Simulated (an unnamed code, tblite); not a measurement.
Cost and result up the ladder for Cu(acac)(C2Me2) (C₉H₁₃CuO₂) (25 atoms). Charge 0, multiplicity 1. Geometry: PBE-D4/def2-SVP.

```xyz
25

Cu    0.175   -0.336   -0.735
O     1.338    0.167    0.744
C     0.866    0.681    1.817
C     1.886    1.032    2.886
C    -0.498    0.952    2.084
C    -1.592    0.707    1.218
C    -2.984    1.071    1.705
O    -1.527    0.195    0.046
H     1.928    2.130    3.038
H     1.616    0.580    3.862
H     2.885    0.674    2.577
H    -0.732    1.399    3.063
H    -3.262    0.456    2.587
H    -3.717    0.894    0.898
H    -3.032    2.133    2.023
C    -0.047   -1.090   -2.534
C    -1.304   -1.283   -3.273
C     1.187   -1.094   -2.236
C     2.643   -1.282   -2.329
H    -1.865   -0.331   -3.362
H    -1.113   -1.676   -4.294
H    -1.969   -1.995   -2.744
H     2.923   -1.795   -3.273
H     3.023   -1.882   -1.477
H     3.171   -0.307   -2.291
```

The unnamed code on 4 threads of AMD EPYC 9R45 on a shared host; xTB runs through tblite. Times are rough, summed over both states, and most runs start from the orbitals of an earlier one. PBE0-D4/def2-SVP serves as the yardstick here, not as an exact answer. The other state is a doublet.

The xTB rows come from tblite.

Raw xTB energies of ions are shifted by several eV.

| level | functions | wall time | vertical IE (eV) | difference from PBE0-D4/def2-SVP (eV) |
| --- | --- | --- | --- | --- |
| GFN2-xTB | 66 | - | 12.05 | 4.41 |
| GFN1-xTB | 79 | - | 12.71 | 5.07 |
| PBE-D4/def2-SVP | 250 | 13 s | 7.31 | -0.33 |
| PBE0-D4/def2-SVP | 250 | 17 s | 7.64 | 0.00 |
